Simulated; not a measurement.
Input (LC-wPBE/def2-TZVPD):

Input:
```yaml
crystal:
  periodic: [false, false, false]
  atoms:
    - {symbol: N, position_ang: [-2.28376562, -0.89663309, -0.01310033]}
    - {symbol: C, position_ang: [-1.02723367, -0.44828422, -0.00023165]}
    - {symbol: C, position_ang: [0.18825059, -1.25438209, 0.16824801]}
    - {symbol: C, position_ang: [1.36040218, -0.56622558, 0.14628307]}
    - {symbol: S, position_ang: [1.10106054, 1.12154872, -0.08042869]}
    - {symbol: C, position_ang: [-0.62270049, 0.89820388, -0.14738099]}
    - {symbol: H, position_ang: [-2.25819849, -1.90852533, 0.11565830]}
    - {symbol: H, position_ang: [0.13978141, -2.33048846, 0.30100522]}
    - {symbol: H, position_ang: [2.36213013, -0.95580143, 0.25055452]}
    - {symbol: H, position_ang: [-1.26663402, 1.75059540, -0.29016734]}
basis:
  gaussian:
    orbitals: def2-TZVPD
hamiltonian:
  xc: {name: LC-wPBE}
total_charge: -1
output: {forces: true}
```

End of the output:

```
integrals: 0.29 GiB planned
1372 factors; their error is unknown
integrals: 0.33 GiB planned
573 factors; integrals over basis functions are off by at most 3.4e-5 eV
0.46 GiB of the device are held for the grids
1.84 GiB of device memory are held for the factors and their scratch space
mean field: 1.48 GiB planned
mean field evaluation 1: about -16528.2363 eV, gradient 4.6e1 eV
mean field evaluation 2: about -16527.8003 eV, gradient 5.0e1 eV
mean field evaluation 4: about -16533.1605 eV, gradient 3.0e0 eV
mean field evaluation 8: about -16533.1873 eV, gradient 3.2e-1 eV
mean field evaluation 16: about -16533.1505 eV, gradient 3.2e-3 eV
mean field -16533.15050435 eV, -607.5820744631 hartree, gradient 6.3e-5 eV, S^2 0.000000; 0 other end points of the search recorded, 0 dependent functions left out
the calculation of the forces begins
reference -16533.15050436 eV, -607.5820744634 hartree; 26, 26 occupied and 241, 241 virtual orbitals, 1372 factors
Total energy: -16533.15050436 eV, -607.5820744634 hartree
Atom 0 at    -2.283766    -0.896633    -0.013100 Å, force     0.348501    -0.162667     0.039691 eV/Å
Atom 1 at    -1.027234    -0.448284    -0.000232 Å, force     0.130383     0.608247    -0.069359 eV/Å
Atom 2 at     0.188251    -1.254382     0.168248 Å, force     0.344434     0.392921    -0.030455 eV/Å
Atom 3 at     1.360402    -0.566226     0.146283 Å, force    -0.722690     0.274383    -0.074386 eV/Å
Atom 4 at     1.101061     1.121549    -0.080429 Å, force    -0.430156    -0.635838     0.056300 eV/Å
Atom 5 at    -0.622700     0.898204    -0.147381 Å, force     0.347725    -0.615380     0.096623 eV/Å
Atom 6 at    -2.258198    -1.908525     0.115658 Å, force    -0.022367     0.171992    -0.022879 eV/Å
Atom 7 at     0.139781    -2.330488     0.301005 Å, force     0.014187    -0.020203     0.003325 eV/Å
Atom 8 at     2.362130    -0.955801     0.250555 Å, force     0.023686    -0.038236     0.006118 eV/Å
Atom 9 at    -1.266634     1.750595    -0.290167 Å, force    -0.033703     0.024781    -0.004977 eV/Å
Dipole moment:     1.110959    -0.057777     0.068538 e Å
```
